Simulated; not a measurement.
Candidate structures and what became of them. [disilazane]+. Multiplicity 2 throughout.

Start A:

```xyz
10

Si     1.0155    -0.6204     1.0264
N     -0.4188    -0.4490     0.0725
Si    -0.8278     0.7549    -1.1021
H      2.1098    -0.7656     0.0660
H      1.1380     0.5909     1.8329
H      0.9593    -1.7972     1.9031
H     -1.2155    -0.9399     0.4453
H     -2.1564     0.5294    -1.6855
H      0.1972     0.6524    -2.1413
H     -0.8012     2.0445    -0.4175
```
Charge +1, spin multiplicity 2.

Level of theory: PBE0/def2-TZVP, unrestricted as run.

```csv
,start,first stationary point,final structure,"point group; torsions Si1-N2-Si3-H8, H4-Si1-N2-Si3 (°)",ΔE (kcal/mol)
A,"torsions set: Si1-N2-Si3-H8 = 180 deg, H4-Si1-N2-Si3 = -60 deg","probably a shallow saddle point (C2v; mode on H; against the end: another conformation, H–Si–N–Si torsions 1/121/122° against 16/103/140°)",same bonds,"C2; 140, 16",0.0
B,"torsions set: Si1-N2-Si3-H8 = 180 deg, H4-Si1-N2-Si3 = 180 deg","probably a shallow saddle point (C2v; mode on H; against the end: another conformation, H–Si–N–Si torsions 1/120/121/122/123° against 16/103/139/140°)",same bonds,"C2; 140, -103",0.0
C,flat 2D drawing taken as the geometry,"saddle of order 3 (Cs; mode on H; against the end: N–Si 1.70 against 1.65/1.79 Å; sorted bond angles differing by up to 11°; H–Si–N–Si torsions 0/180° against 6/13/138/171°, perhaps another electronic state)","complex of H5NSi2 + H2 (closest contact H···H 2.6 Å, total charge +1)",C1,20.3
D,"torsions set: Si1-N2-Si3-H8 = 60 deg, H4-Si1-N2-Si3 = 60 deg","probably a shallow saddle point (C2v; mode on H; against the end: another conformation, H–Si–N–Si torsions 0/1/121/122° against 16/103/140°)",same bonds,"C2; -16, 103",0.0
E,"torsions set: Si1-N2-Si3-H8 = 60 deg, H4-Si1-N2-Si3 = 180 deg",minimum,same bonds,"C2; -16, -140",0.0
F,reference geometry (rough parent molecule geometry),"probably a shallow saddle point (C2v; mode on H; against the end: another conformation, H–Si–N–Si torsions 0/122° against 16/103/140°)",same bonds,"C2; -103, -103",0.0
G,"torsions set: Si1-N2-Si3-H8 = 0 deg, H4-Si1-N2-Si3 = 120 deg","probably a shallow saddle point (C2v; mode on H; against the end: another conformation, H–Si–N–Si torsions 0/121/122° against 16/103/140°)",same bonds,"C2; -16, 103",0.0
```

A symmetric start tends to keep its symmetry and may stop on a saddle point; such points were followed down their imaginary modes. ΔE is the electronic energy of the final structure above the lowest one found. Bonds are judged by distance (1.2 times the sum of covalent radii, 1.32 for bridging hydrogen, 1.5 where pieces are held stiffly; atoms across a flat four-ring of two O, N, S or halogen bridges, and doubly bridged s-block atoms, are not joined). An optimiser finds the nearest stationary point, so a lower structure may exist.
C: Which piece holds the charge and spin is not read from the run.
C: Distances between the pieces and their soft modes are only loosely converged.
